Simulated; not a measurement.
The first iterations of a band of BClH2O + ClH (7 atoms, charge 0, multiplicity 1).

Level of theory: RKS PBE0-D4/def2-SVP.

| Item | Value |
| --- | --- |
| movable images | 5 |
| climbing image | yes |
| spring | 5.0 eV/Å² |
| optimiser | quadratic models (default) |
| start path | through a guess of the saddle point |
| force threshold | 0.03 eV/Å |
| iteration limit | 60 |
| end points | relaxed |

Image 0:

```xyz
7
Properties=species:S:1:pos:R:3
B -0.079 -0.513 0.001
H -0.254 -1.042 1.068
Cl 1.572 -0.063 -0.463
O -1.049 -0.264 -0.883
H -1.922 -0.520 -0.565
Cl 0.073 2.497 1.651
H 0.976 1.910 0.939
```

Image 6:

```xyz
7
Properties=species:S:1:pos:R:3
B -0.183 0.729 -0.534
H 0.622 -0.586 2.442
Cl 1.235 -0.113 -1.163
O -1.405 0.188 -0.604
H -1.413 -0.684 -1.015
Cl -0.003 2.311 0.196
H 0.465 0.159 2.427
```

| iteration | highest image above the first end (eV) | largest band force component (eV/Å) |
| --- | --- | --- |
| 1 | 3.967 | 27.319 |
| 2 | 1.714 | 6.701 |
| 3 | 1.323 | 2.839 |
| 4 | 1.207 | 1.099 |
| 5 | 1.196 | 0.611 |
| 6 | 1.197 | 0.771 |
| 7 | 1.197 | 0.580 |
| 8 | 1.170 | 0.517 |
| 9 | 1.252 | 0.418 |
| 10 | 1.246 | 0.170 |
| 11 | 1.243 | 0.092 |
| 12 | 1.242 | 0.079 |

Problem. Does the band converge within its limit, and where does its top end?

Solution. The run converged. It ended after 37 iterations with the highest image 1.123 eV above the first end. The profile has 2 maxima (images 3, 5) with wells between them (image 4): this band takes more than one step, which may be the mechanism or a detour left from its start path. Neighbouring images differ by up to 1.5 eV, so the band resolves the path poorly. A vibrational analysis at the climbing image gives one clearly imaginary mode, 876i cm⁻¹: a first-order saddle point. The orbitals stay closed-shell, which can raise the energy where a bond breaks towards radicals; this wasn't checked here.

The run took 8.6 min on 1 thread of Intel(R) Xeon(R) Platinum 8259CL CPU @ 2.50GHz (Skylake/Cascade Lake), with other jobs on the host, peak memory 0.18 GiB.
